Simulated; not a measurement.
Results of a calculation; reference values are marked as such.
The fermium ion Fm3+, configuration [Hg] 5f11 6p5.5 6d0.5 (fractional occupations, a model configuration). Level of theory: Dirac Kohn-Sham, PW91, spin-unpolarised, spherical densities, finite nucleus; open shells fill j = l - 1/2 first; Fermi nuclear charge, rms radius 5.89 fm (estimated from 0.836 A^(1/3) + 0.57 fm) (a radial shooting solver on a logarithmic mesh with Libxc functionals).

Normalised radial functions P(r) = r R(r) (large component), r in bohr:

```
   r/bohr * 6p1/2 (the largest magnitude, 0.948, reaches the edge; | marks zero)
 0.000927                             *
 0.001463                             |*
 0.002308                             |*
  0.00367                             | *
 0.005791                             |  *
  0.00921                             |   *
  0.01453                             |    *
  0.02311                             |     *
  0.03646                             |  *
  0.05753                         *   |
  0.09149                     *       |
   0.1444                             | *
   0.2296                             |         *
   0.3622                     *       |
   0.5761                  *          |
   0.9089                             |                   *
    1.434                             |                          *
    2.281                             |         *
    3.598                             |*
    5.723                             *
```

6p1/2: eigenvalue -66.153 eV, 4 radial nodes at r = 0.0451, 0.135, 0.311, 0.688 bohr, <r> = 1.37 bohr, 90 % of the charge inside 1.97 bohr.

Time and hardware: the run behind this took 0.21 s of wall time on one thread (processor not recorded).
